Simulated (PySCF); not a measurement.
This PySCF input asks for the NMR shieldings of SMILES B[C@H]1C[Se]c2ccccc21, C8H9BSe; the geometry comes from GFN2-xTB.

```python
import basis_set_exchange as bse
import numpy as np
from pyscf import gto, dft
from pyscf.prop import nmr

atoms = """
B     1.698512   -0.727604    1.159028
C     1.545022    0.540292    0.242097
C     2.144419    0.495930   -1.159039
Se    1.013791   -0.698338   -2.257137
C    -0.377007   -0.369457   -1.005797
C    -1.708216   -0.701112   -1.182621
C    -2.622538   -0.362503   -0.197864
C    -2.209932    0.308575    0.941833
C    -0.873677    0.631140    1.118499
C     0.057232    0.296466    0.146332
H     1.858769   -1.777413    0.671250
H     1.587721   -0.621289    2.316736
H     1.753254    1.505534    0.705983
H     3.164474    0.112866   -1.167289
H     2.129508    1.478279   -1.640769
H    -2.024900   -1.213406   -2.079605
H    -3.663491   -0.617926   -0.327040
H    -2.930473    0.578957    1.698677
H    -0.552269    1.150259    2.009264
"""
names = dict.fromkeys(["B", "C", "Se", "H"], "pcSseg-1")
basis = {el: gto.basis.parse(bse.get_basis(n, elements=[el], fmt="nwchem")) for el, n in names.items()}
mol = gto.M(atom=atoms, basis=basis, charge=0, verbose=0)
mf = dft.RKS(mol, xc="PBE0")
mf.grids.level = 2
mf.grids.alignment = dft.numint.BLKSIZE   # the property module wants whole blocks of grid points
mf.conv_tol = 1e-9
mf.kernel()

calc = nmr.RKS(mf)   # GIAO
C = mf.mo_coeff
Co = C[:, mf.mo_occ > 0]
resp = mf.gen_response(singlet=True, hermi=2)
def vind(x):   # induced exchange potential for any number of trial vectors
    d = np.einsum("pi,xij,qj->xpq", C, 2 * x.reshape(-1, C.shape[1], Co.shape[1]), Co, optimize=True)
    return np.einsum("xpq,pi,qj->xij", resp(d - d.transpose(0, 2, 1)), C, Co, optimize=True).ravel()
mo1, _ = nmr.rhf.solve_mo1(calc, with_cphf=vind)
sigma = calc.kernel(mo1)
for i, s in enumerate(sigma):   # ppm
    w = np.linalg.eigvalsh((s + s.T) / 2)
    print("%2d %-2s iso %8.1f  s11 %8.1f  s22 %8.1f  s33 %8.1f" % (i, mol.atom_pure_symbol(i), w.mean(), *w))
```

**Question.** Give the expected output.

**Answer.** 
```
 0 B  iso     45.8  s11    -11.7  s22     16.1  s33    132.9
 1 C  iso    133.7  s11     99.8  s22    127.6  s33    173.8
 2 C  iso    146.4  s11    100.1  s22    165.1  s33    174.0
 3 Se iso   1428.2  s11    931.4  s22   1127.7  s33   2225.6
 4 C  iso     23.0  s11    -61.2  s22      7.7  s33    122.6
 5 C  iso     55.2  s11    -51.7  s22     46.6  s33    170.7
 6 C  iso     51.4  s11    -56.5  s22     35.4  s33    175.3
 7 C  iso     58.0  s11    -47.4  s22     44.0  s33    177.3
 8 C  iso     48.8  s11    -63.0  s22     40.5  s33    168.9
 9 C  iso     59.6  s11    -37.5  s22     78.9  s33    137.4
10 H  iso     26.3  s11     21.3  s22     25.6  s33     32.1
11 H  iso     25.7  s11     21.9  s22     24.8  s33     30.4
12 H  iso     27.8  s11     21.6  s22     27.5  s33     34.3
13 H  iso     28.3  s11     22.8  s22     26.3  s33     35.9
14 H  iso     27.5  s11     20.6  s22     26.4  s33     35.4
15 H  iso     24.1  s11     19.2  s22     23.3  s33     29.8
16 H  iso     24.3  s11     21.0  s22     25.2  s33     26.7
17 H  iso     24.5  s11     21.2  s22     25.4  s33     26.9
18 H  iso     24.4  s11     20.4  s22     23.3  s33     29.4
```

These numbers come from an equivalent density-fitted implementation of the same equations, which agrees with the script to about 0.01 ppm for H and up to a few tenths of a ppm for heavy atoms, so last digits may differ.

Relativistic effects, spin–orbit coupling among them, are left out; they matter for Se and for the light atoms bonded to it.

Size and cost of the density-fitted run: 239 basis functions, 3.7 min wall time (3 min CPU) on 1 thread of an Intel Xeon, shared host; peak memory 1.1 GiB.
